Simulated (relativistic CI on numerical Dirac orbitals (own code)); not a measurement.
**Slater and spin-orbit integrals, Rg CIII**

These numbers are calculated, not measured: Dirac-Coulomb-Breit CI, KLI orbitals optimised for each configuration, model QED (radiative potential, 1s self-energy scaled to tabulated hydrogen-like ionisation energies up to Z = 110 and extrapolated), unscaled Slater integrals (own radial code, finite nucleus).

Slater integrals F^k, G^k are unscaled and averaged over j, outside the closed core 1s2; ζ comes from projecting the Hamiltonian with its Breit term on Σ l·s of the shell.

- 2s²2p⁵: ζ(2p) = 5.6421e+07 cm⁻¹; <r>(2p) = 0.03975, <r^2>(2p) = 0.001998 (bohr units).
- 2s²2p⁴3s: F^2(2p,2p) = 2.2321e+06, ζ(2p) = 5.6848e+07, G^1(2p,3s) = 280020 cm⁻¹; <r>(2p) = 0.03961, <r^2>(2p) = 0.001983, <r>(3s) = 0.1005, <r^2>(3s) = 0.01171 (bohr units).
- 2s²2p⁴3p: F^2(2p,2p) = 2.2314e+06, ζ(2p) = 5.6863e+07, F^2(2p,3p) = 675770, G^0(2p,3p) = 315460, G^2(2p,3p) = 308380, ζ(3p) = 1.6246e+07 cm⁻¹; <r>(2p) = 0.03962, <r^2>(2p) = 0.001984, <r>(3p) = 0.1046, <r^2>(3p) = 0.01289 (bohr units).

Averages of the first 10 configurations, taken without configuration mixing, which lowers the lowest level and can move excited configurations by several eV; other configurations of the list can lie among them:

```tsv
Configuration	Parity	States	Average energy above the lowest level (eV)
2s²2p⁵	odd	6	3498.1
2s2p⁶	even	2	11379.6
2s²2p⁴3s	even	30	25253.2
2s²2p⁴3p	odd	90	27522.5
2s²2p⁴3d	even	150	29113.4
2p⁶3s	even	2	41062.9
2s2p⁵3s	odd	24	33101.2
2p⁶3p	odd	6	43303.6
2p⁶3d	even	10	44898.8
2s²2p⁴4s	even	30	34808.6
```

The calculation behind this needed 0.53 s on one thread (processor not recorded).
